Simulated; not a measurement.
Q: Predict a relaxed structure of (Me2Ga-mu-CCH)2 (C₈H₁₄Ga₂), charge 0, singlet, at PBE-D4/def2-SVP.

A: 
Cartesian coordinates in Å:
```
Ga 0.3847 0.8766 -1.0739
C 2.3436 1.0905 -1.2622
C -1.1431 1.6410 -2.0741
C 0.0339 -1.2208 -0.9871
C 0.0603 -2.1866 -1.7644
Ga -0.3848 -0.8770 1.0730
C -2.3423 -1.0982 1.2686
C 1.1484 -1.6346 2.0700
C -0.0404 1.2212 0.9849
C -0.0705 2.1884 1.7603
H 2.8688 0.5059 -0.4822
H 2.6248 2.1574 -1.1550
H 2.6747 0.7318 -2.2574
H -1.0847 1.3530 -3.1429
H -2.0983 1.2663 -1.6580
H -1.1339 2.7470 -2.0007
H 0.0830 -3.0324 -2.4428
H -2.6663 -0.7724 2.2774
H -2.8736 -0.4889 0.5120
H -2.6233 -2.1614 1.1287
H 2.1021 -1.2972 1.6197
H 1.1154 -2.7424 2.0419
H 1.1187 -1.3028 3.1274
H -0.0972 3.0357 2.4367
```
Point group D2h (tolerance 0.1 Å). This is one stationary point.

Timing: the PBE-D4/def2-SVP relaxation behind this (24 atoms in its input) needed 14 s of wall time on 4 threads of Arm Neoverse V2. The host was shared with other jobs. The program was a development build.
